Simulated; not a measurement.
A nudged elastic band was laid between two geometries of CH$_{4}$ClFSi (8 atoms, charge 0, multiplicity 1).

All numbers below come from RKS PBE-D4/def2-SVP.

```json
{"movable images": "9", "climbing image": "yes", "spring": "5.0 eV/Å²", "optimiser": "quadratic models (default)", "start path": "through a guess of the saddle point", "force threshold": "0.05 eV/Å", "iteration limit": "60", "end points": "relaxed"}
```

Image 0:

```xyz
8
Properties=species:S:1:pos:R:3
Si 0.180 -0.047 0.397
H -0.277 -0.262 1.806
C 2.030 0.006 0.191
H 2.484 -0.948 0.525
H 2.295 0.166 -0.873
H 2.466 0.831 0.790
F -0.462 1.369 -0.113
Cl -0.612 -1.556 -0.784
```

Image 10:

```xyz
8
Properties=species:S:1:pos:R:3
Si -1.162 -0.038 0.124
H 1.518 0.068 1.660
C 2.148 0.060 0.748
H 2.073 -0.927 0.253
H 1.809 0.849 0.050
H 3.198 0.252 1.040
F -0.686 1.106 -0.966
Cl -0.795 -1.810 -0.970
```

Q: Which bonds break or form, and what moves?

A: Bonds broken: Si1–H2, Si1–C3. Bonds formed: H2–C3. CH4ClFSi becomes CH4 + ClFSi.

Q: What energy profile does the band end with?

A: The forces met the threshold. The highest image is number 5 of 0 to 10, 75.5 kcal/mol above the first end and 44.8 kcal/mol above the last; the last end lies 30.8 kcal/mol above the first. Neighbouring images differ by up to 1.4 eV, so the band resolves the path poorly. A vibrational analysis at the climbing image gives one clearly imaginary mode, 1233i cm⁻¹: a first-order saddle point. The orbitals stay closed-shell, which can raise the energy where a bond breaks towards radicals; this wasn't checked here.

| image | path coordinate (Å) | energy (kcal/mol) | Si1–H2 (Å) | Si1–C3 (Å) | H2–C3 (Å) |
| --- | --- | --- | --- | --- | --- |
| 0 | 0.00 | 0.0 | 1.50 | 1.86 | 2.83 |
| 1 | 0.37 | 0.2 | 1.50 | 1.86 | 2.81 |
| 2 | 0.73 | 4.2 | 1.49 | 1.84 | 2.58 |
| 3 | 1.10 | 20.4 | 1.47 | 1.84 | 2.27 |
| 4 | 1.47 | 53.5 | 1.46 | 1.96 | 1.94 |
| 5 | 1.84 | 75.5 | 1.50 | 2.20 | 1.66 |
| 6 | 2.33 | 47.0 | 1.76 | 2.48 | 1.23 |
| 7 | 2.82 | 32.8 | 2.17 | 2.92 | 1.12 |
| 8 | 3.31 | 31.1 | 2.58 | 3.24 | 1.11 |
| 9 | 3.81 | 30.8 | 2.85 | 3.35 | 1.11 |
| 10 | 4.30 | 30.8 | 3.09 | 3.37 | 1.11 |

Q: What is the geometry of the highest image?

A: 
```xyz
8
Properties=species:S:1:pos:R:3
Si -0.292 -0.010 0.445
H 0.725 0.011 1.553
C 1.906 -0.046 0.390
H 2.273 -1.088 0.387
H 1.904 0.405 -0.626
H 2.499 0.599 1.068
F -0.419 1.348 -0.475
Cl -0.493 -1.661 -0.803
```

Time of the run: 2.2 min on 2 threads of Arm Neoverse V2, on a shared host, peak memory 0.12 GiB.
